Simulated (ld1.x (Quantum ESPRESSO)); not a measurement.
Scattering properties, ultrasoft potential for Cf (Z = 98)

ld1.x (Quantum ESPRESSO) 7.5 input, shortened:

```
&input
   title='Cf', zed=98., rel=2, dft='PBE', iswitch=3,
   config='[Rn] 5f9 6d1 7s2 7p0', rel_dist='average'
 /
 &inputp
   pseudotype=3, tm=.true., lloc=-1, rcloc=2.20,
   nlcc=.false.,
   which_augfun='PSQ', rmatch_augfun=1.80
 /
6
7S  1  0   2.00   0.00  3.00  3.70  0.0
7S  1  0   0.00   1.40  3.00  3.70  0.0
7P  2  1   0.00   0.00  3.65  4.25  0.0
7P  2  1   0.00   3.15  3.65  4.25  0.0
6D  3  2   1.00   0.00  2.10  2.85  0.0
6D  3  2   0.00   3.50  2.10  2.85  0.0
 &test
   configts(1)='6d1 7s2 7p0'
 /
```

Open shells are filled in proportion to 2j + 1 (rel_dist='average').

The phase is arctan(r·u′/u) with u = r·R(r), unwrapped; energies in Ry, scanned from -2 to 5 Ry. A pole is an energy at which the radial function vanishes at the test radius. The pseudo phase is shifted by a multiple of π to meet the all-electron one at the reference energy, and phase errors are pseudo minus all-electron; the curves can meet again beyond the range given. Levels narrower than the energy grid can be missing from the lists of poles.

| channel | radius (bohr) | reference energy (Ry) | poles, all-electron | poles, pseudo | unbroken range about the reference energy with phases within 0.05 rad | phase error 1 Ry above the reference energy (rad) |
| --- | --- | --- | --- | --- | --- | --- |
| s | 4.58 | -0.35 | -0.02, 2.63 | -0.02, 2.62, 4.79 | below 3.6 | +0.000 |
| p1/2 | 4.58 | -0.12 | 0.48, 3.29 | 0.47, 3.29 | below 1.4 | -0.008 |
| p3/2 | 4.58 | -0.07 | -1.76, 0.82, 3.88 | 0.80, 3.85 | -1.7 to 1.9 | -0.006 |
| d3/2 | 4.58 | -0.16 | -0.03, 1.93 | -0.03, 1.92 | the whole range | -0.030 |
| d5/2 | 4.58 | -0.12 | 0.05, 2.03 | 0.05, 2.02 | the whole range | -0.032 |

Note: ghost state, extra bound levels that the all-electron valence spectrum of the same l lacks: s at -426.4 eV (p1/2, p3/2 not tested). A true bound ghost makes a file unfit for plane-wave use. Its overlap operator is not positive definite in a basis up to 400 Ry (lowest eigenvalue p1/2 -0.01, p3/2 -0.07), so the file is unfit for use: the generalised eigenproblem breaks down once the basis is large enough, and its test numbers describe a broken file.

Phases in the s channel:

```tsv
E (Ry)	all-electron	pseudo
-2.00	1.397	1.397
-1.76	1.381	1.381
-1.52	1.360	1.360
-1.28	1.329	1.329
-1.04	1.278	1.278
-0.80	1.170	1.170
-0.56	0.744	0.744
-0.32	-1.118	-1.118
-0.08	-1.529	-1.528
0.16	-1.655	-1.655
0.40	-1.748	-1.747
0.64	-1.864	-1.864
0.88	-2.110	-2.110
1.12	-3.026	-3.026
1.36	-4.156	-4.156
1.60	-4.453	-4.453
1.84	-4.567	-4.568
2.08	-4.630	-4.630
2.32	-4.672	-4.672
2.56	-4.704	-4.705
2.80	-4.731	-4.734
3.04	-4.758	-4.763
3.28	-4.786	-4.799
3.52	-4.821	-4.852
3.76	-4.869	-4.972
4.00	-4.952	-5.830
4.24	-5.149	-7.593
4.48	-6.003	-7.771
4.72	-7.298	-7.840
4.96	-7.588	-7.886
```

Time and hardware: the calculation behind this took 1.8 s of wall time on one thread (processor not recorded).
